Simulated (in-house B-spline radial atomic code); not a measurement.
Radial electron density of Ra+, [Xe] 4f14 (5d3/2)4 (5d5/2)5 6s2 6p6 7s2. Computed with a radial B-spline atomic code at the basis-set limit: Dirac-Kohn-Sham LDA VWN5, spherical fractional occupations, Fermi nucleus of rms radius 5.7211 fm.

Columns: r (bohr), 4πr²n(r) (electrons per bohr), bar.

```
0.000363    4.163 #
0.000459    5.927 ##
0.000581    8.387 ##
0.000734    11.74 ###
0.000928    16.32 ####
 0.00117    22.37 ######
 0.00148    30.43 ########
 0.00187    40.71 ###########
 0.00237    53.65 ##############
   0.003    68.95 ##################
 0.00379     85.9 #######################
 0.00479    103.3 ###########################
 0.00605    118.8 ################################
 0.00765    129.7 ##################################
 0.00967    133.4 ###################################
  0.0122    129.6 ##################################
  0.0155    121.5 ################################
  0.0195    117.5 ###############################
  0.0247    125.2 #################################
  0.0312    145.1 ######################################
  0.0395    164.8 ############################################
  0.0499    165.9 ############################################
  0.0631    147.3 #######################################
  0.0798    134.8 ####################################
   0.101    148.7 #######################################
   0.128    161.4 ###########################################
   0.161    136.1 ####################################
   0.204    100.1 ###########################
   0.258    102.9 ###########################
   0.326    112.7 ##############################
   0.412    84.99 #######################
    0.52    49.18 #############
   0.658    35.31 #########
   0.832    28.33 ########
    1.05    17.99 #####
    1.33    10.82 ###
    1.68     7.48 ##
    2.12    4.553 #
    2.69    2.207 #
     3.4    1.155 
    4.29   0.6561 
    5.43   0.2668 
    6.86  0.06009 
    8.67 0.006367 
      11 0.0002611 
    13.9 3.882e-06
```

On this grid the curve has 4 maxima, near 0.00967, 0.0499, 0.128, 0.326 bohr.

The 7s1/2 radial function P(r) = rR(r), positive near the nucleus, with its small component Q(r) (sign convention: Q ≈ (P' + κP/r)/2c):

```tsv
r (bohr)	P	Q
0.000227	0.007372	-0.002367
0.000363	0.01053	-0.003638
0.000581	0.01483	-0.005333
0.000928	0.02052	-0.007584
0.00148	0.02766	-0.01051
0.00237	0.0359	-0.01419
0.00379	0.04343	-0.01832
0.00605	0.04616	-0.02203
0.00967	0.03676	-0.02346
0.0155	0.006642	-0.01964
0.0247	-0.04082	-0.008521
0.0395	-0.0701	0.00669
0.0631	-0.01688	0.01326
0.101	0.08913	0.001698
0.161	0.0327	-0.009375
0.258	-0.1363	0.0007008
0.412	0.04719	0.005708
0.658	0.1738	-0.003331
1.05	-0.2234	-0.001924
1.68	-0.1658	0.002673
2.69	0.4476	0.0007913
4.29	0.5436	-0.000948
6.86	0.1731	-0.0004541
11	0.01142	-3.33e-05
```

Time and hardware: the run behind this needed 1.6 s on one thread (processor not recorded).
